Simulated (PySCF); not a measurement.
Two species compared at the same levels of theory.

First species: H11NOSi4.
Atom-mapped SMILES: `[SiH3:1][O:2][SiH2:3][NH:4][SiH2:5][SiH3:6]` (hydrogens: H7, H8, H9 on Si1; H10, H11 on Si3; H12 on N4; H13, H14 on Si5; H15, H16, H17 on Si6)

Second species: C8H6N2.
Structure used (GFN2-xTB), in Å, numbered top down from 1:
```
atom  x, y, z in Å
C1     3.0208   -0.6380    0.0047
C2     2.0771    0.2783   -0.1717
C3     0.6535   -0.0041   -0.0310
C4    -0.2889    1.0067   -0.2356
C5    -1.6393    0.7000   -0.0922
C6    -2.6216    1.7015   -0.2919
N7    -3.4102    2.5163   -0.4554
C8    -2.0076   -0.6025    0.2495
C9    -0.9894   -1.5272    0.4281
N10    0.2899   -1.2454    0.2945
H11    2.7562   -1.6481    0.2650
H12    4.0663   -0.4081   -0.1043
H13    2.3266    1.2979   -0.4333
H14    0.0188    2.0076   -0.4999
H15   -3.0447   -0.8737    0.3685
H16   -1.2152   -2.5522    0.6936
```

Levels: CAM-B3LYP/def2-SVPD for dipole moment, HOMO energy, LUMO energy, HOMO–LUMO gap, static isotropic polarisability and electronic spatial extent ⟨r²⟩ about the centre of nuclear charge; TDDFT CAM-B3LYP/def2-SVPD for lowest singlet excitation; TDA CAM-B3LYP/def2-SVPD for lowest triplet excitation (Tamm–Dancoff); GFN2-xTB for rotational constant A and rotational constant C. Geometries: GFN2-xTB. All species are isolated and taken at one optimised geometry, non-relativistic unless stated. Electronic properties by PySCF.

Dipoles, sizes and rotational constants follow the conformer. The torsions of the flexible species, by atom-mapped SMILES:
- `[SiH3:1][O:2][SiH2:3][NH:4][SiH2:5][SiH3:6]`: Si1–O2–Si3–N4 51°, O2–Si3–N4–Si5 31°, Si3–N4–Si5–Si6 42°
- `[CH2:1]=[CH:2][c:3]1[cH:4][c:5]([C:6]#[N:7])[cH:8][cH:9][n:10]1`: C1–C2–C3–C4 180°

| property | column X | column Y |
| --- | --- | --- |
| dipole moment | 1.10 D | 2.73 D |
| HOMO energy | -8.71 eV | -8.61 eV |
| LUMO energy | 0.58 eV | -1.30 eV |
| HOMO–LUMO gap | 9.29 eV | 7.31 eV |
| lowest singlet excitation | 5.97 eV | 4.46 eV |
| lowest triplet excitation (Tamm–Dancoff) | 5.59 eV | 3.18 eV |
| static isotropic polarisability | 114.1 au | 107.4 au |
| electronic spatial extent ⟨r²⟩ about the centre of nuclear charge | 1645 bohr² | 1573 bohr² |
| rotational constant A | 1.742 GHz | 3.395 GHz |
| rotational constant C | 0.780 GHz | 0.682 GHz |

(1) Which column belongs to which species?

(2) How does each property change from the first species to the second?

## Answers

(1) Column X is the first species and column Y the second. The first has 17 atoms and 82 electrons, the second 16 and 68.

(2) dipole moment +1.63 D; HOMO energy +0.10 eV; LUMO energy -1.88 eV; HOMO–LUMO gap -1.98 eV; lowest singlet excitation -1.51 eV; lowest triplet excitation (Tamm–Dancoff) -2.41 eV; static isotropic polarisability -6.7 au; electronic spatial extent ⟨r²⟩ about the centre of nuclear charge -72 bohr²; rotational constant A +1.653 GHz; rotational constant C -0.098 GHz.

On the first: No computed singlet falls in the visible range (750 to 380 nm, 1.65 to 3.26 eV); S1 lies 2.71 eV above its blue end. In wavenumbers S1 is 48200 cm⁻¹ (1 eV = 8065.54 cm⁻¹). GFN2-xTB frequencies show an imaginary mode (44i cm⁻¹), so this geometry is no minimum at that level.

On the second: The principal polarisabilities are 57.5, 103.4 and 161.2 au; their mean is the isotropic value.

Time and hardware: of two timed runs behind this (TDDFT CAM-B3LYP/def2-SVPD; inputs of 16 to 17 atoms), the shorter took 81 s of wall time and the longer 1.7 min, on one thread of Arm Neoverse N1 (where recorded). Some hosts were shared with other jobs, which can slow a run.
